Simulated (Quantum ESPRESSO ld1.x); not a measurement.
Species: Pa+. Configuration: [Rn] 5f2 7s2.

Calculated with ld1.x of Quantum ESPRESSO 7.5: scalar-relativistic Kohn-Sham, exchange-only LDA, spin-polarised, spherical densities, point nucleus; open shells are filled with parallel spins first.

Energy parts (eV):
| part | energy |
|---|---|
| total | -739673.1 |
| kinetic | 867076.6 |
| electron-nucleus | -1870107.5 |
| Hartree | 275310.9 |
| exchange | -11953.2 |

Orbitals (lengths in bohr, moments of r in powers of bohr):
orbital  occ.  eigenvalue (eV)      <r>
1s down     1      -112974.445  0.01387
1s up       1      -112974.444  0.01387
2s up       1       -21039.923  0.05825
2s down     1       -21039.918  0.05825
2p up       3       -17541.357  0.05414
2p down     3       -17541.353  0.05414
3s up       1        -5295.061   0.1503
3s down     1        -5294.910   0.1503
3p up       3        -4321.771   0.1543
3p down     3        -4321.616   0.1543
3d up       5        -3464.535   0.1403
3d down     5        -3464.412   0.1403
4s up       1        -1342.169   0.3260
4s down     1        -1342.053   0.3260
4p up       3        -1024.225   0.3509
4p down     3        -1024.118   0.3509
4d up       5         -700.123   0.3645
4d down     5         -700.007   0.3645
4f up       7         -354.568   0.3624
4f down     7         -354.402   0.3623
5s up       1         -300.573   0.6819
5s down     1         -299.976   0.6812
5p up       3         -202.845   0.7686
5p down     3         -202.052   0.7677
5d up       5          -99.297   0.9085
5d down     5          -98.266   0.9068
6s up       1          -52.387    1.505
6s down     1          -51.127    1.508
6p up       3          -28.876    1.850
6p down     3          -27.816    1.862
7s up       1           -9.135    3.763
7s down     1           -8.847    3.831
5f up       2           -8.801    1.557
5f down     0           -7.658    1.591

The highest occupied level is 5f up at -8.801 eV. Spin moment in Bohr magnetons: 2. For comparison, the ionisation energy in NIST's Atomic Spectra Database is 11.9 eV (semi-empirical). In exact Kohn-Sham theory the highest level is minus the ionisation energy, but local and semilocal functionals leave it too shallow, through self-interaction and a potential that decays too fast; potentials with the right tail come closer. The density falls to 0.001 e/bohr^3 at r = 5.05 bohr.

Beside tabulated values, note that scalar-relativistic runs lack spin-orbit coupling.

The calculation behind this needed 1.5 s on one thread (processor not recorded).
